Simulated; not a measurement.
A set of 12 reactions (isomerisation), with CCSD(T)/CBS values in kJ/mol:

```csv
reaction,ΔE
`CO[SiH2][AlH2]` → `C[SiH2][AlH][OH]`,-162.5
`C[CH]([AlH2])[AlH][SiH3]` → `C[CH2][AlH][AlH][SiH3]`,7.2
`FC1=CC(F)(F)C1` → `CC#CC(F)(F)F`,0.1
`CCCCC(=O)O` → `CCC(C)C(=O)O`,-1.6
`C[O][GaH][CH3]` → `CO[CH2][GaH2]`,175.0
`[AlH2][SiH2]S` → `[AlH2][S][SiH3]`,-125.5
`C=NO` → `NC=O`,-212.7
`C=[SiH2]` → `C[SiH]`,12.9
`NC#CO` → `N=CC=O`,-141.2
`OCN[SiH2]F` → `CO[SiH](N)F`,-156.7
`FC1COC1` → `C=CC(O)F`,-79.4
`B/C=C/O` → `BC1CO1`,113.1
```

Computed with an electronic-structure code on PBE0-D4/def2-TZVP structures; ΔE is electronic, products minus reactants. CCSD(T)/CBS is the MP2 limit (def2-TZVPP, def2-QZVPP) plus CCSD(T) − MP2 in def2-TZVPP, frozen cores. Small cases extrapolate CCSD(T) itself. DFT in def2-TZVPP. B3LYP here is the variant with VWN-RPA as its local correlation; programs differ in this. For Ga outer-core shells are correlated without core-valence functions, which leaves a few kJ/mol of doubt a bond. Scalar relativity is left out up to krypton. One conformer a species, not always the lowest.

Problem. Give the mean, mean absolute and largest difference (level minus CCSD(T)/CBS, kJ/mol) for: PBE-D4, r2SCAN-D4, PBE0-D4, B3LYP-D4, PBE, r2SCAN, PBE0, HF/def2-TZVPP, MP2/def2-TZVPP, SCS-MP2/def2-TZVPP, HF/def2-QZVPP, MP2/def2-QZVPP, HF/CBS(def2), MP2/CBS(def2). (Best estimate.)

Solution. Computed: 
```json
{"level": "PBE-D4", "mean": "4.0", "mean absolute": "7.5", "largest": "16.2"}
{"level": "r2SCAN-D4", "mean": "0.8", "mean absolute": "2.7", "largest": "9.5"}
{"level": "PBE0-D4", "mean": "2.8", "mean absolute": "9.0", "largest": "18.3"}
{"level": "B3LYP-D4", "mean": "0.5", "mean absolute": "4.0", "largest": "9.5"}
{"level": "PBE", "mean": "3.8", "mean absolute": "8.1", "largest": "16.2"}
{"level": "r2SCAN", "mean": "0.8", "mean absolute": "2.8", "largest": "9.5"}
{"level": "PBE0", "mean": "2.7", "mean absolute": "9.6", "largest": "16.1"}
{"level": "HF/def2-TZVPP", "mean": "-5.4", "mean absolute": "12.8", "largest": "26.1"}
{"level": "MP2/def2-TZVPP", "mean": "-1.5", "mean absolute": "6.3", "largest": "-12.7"}
{"level": "SCS-MP2/def2-TZVPP", "mean": "-1.7", "mean absolute": "4.4", "largest": "-13.8"}
{"level": "HF/def2-QZVPP", "mean": "-5.2", "mean absolute": "12.8", "largest": "26.6"}
{"level": "MP2/def2-QZVPP", "mean": "-1.0", "mean absolute": "7.2", "largest": "-13.6"}
{"level": "HF/CBS(def2)", "mean": "-5.2", "mean absolute": "12.8", "largest": "26.6"}
{"level": "MP2/CBS(def2)", "mean": "-0.7", "mean absolute": "7.6", "largest": "-14.1"}
```

The largest T1 diagnostic in the set is 0.016, for `NC=O` (customary mark 0.02).

CCSD(T)/CBS is a level of theory with its own doubt, and the functionals carry their triple-zeta basis error, so these figures describe this set and don't rank the functionals.

Wall times of runs on species here (6 to 17 atoms): PBE-D4/def2-TZVPP single point (24 runs), 0.35 to 6.5 s each on 2 to 4 threads, plus one NVIDIA H100 GPU for 2 of the runs; r2SCAN-D4/def2-TZVPP single point (24 runs), 0.55 to 11 s each on 2 to 4 threads, plus one NVIDIA H100 GPU for 2 of the runs; B3LYP-D4/def2-TZVPP single point (24 runs), 0.4 to 12 s each on 2 to 4 threads, plus one NVIDIA H100 GPU for 2 of the runs; PBE0-D4/def2-TZVP relaxation (24 runs), 1.9 s to 2.2 min each on 2 to 4 threads, plus one NVIDIA H100 GPU for 2 of the runs; CCSD(T)/def2-TZVPP single point (24 runs), 1.8 s to 23 min each on 2 to 4 threads, plus one NVIDIA H100 GPU for 3 of the runs; PBE0-D4/def2-TZVP vibrational analysis (17 runs), 7 s to 4.8 min each on 2 to 4 threads. They ran on various AMD EPYC, Arm Neoverse and Intel Xeon processors (where recorded). Some hosts and some GPUs were shared with other jobs. The program was a development build.
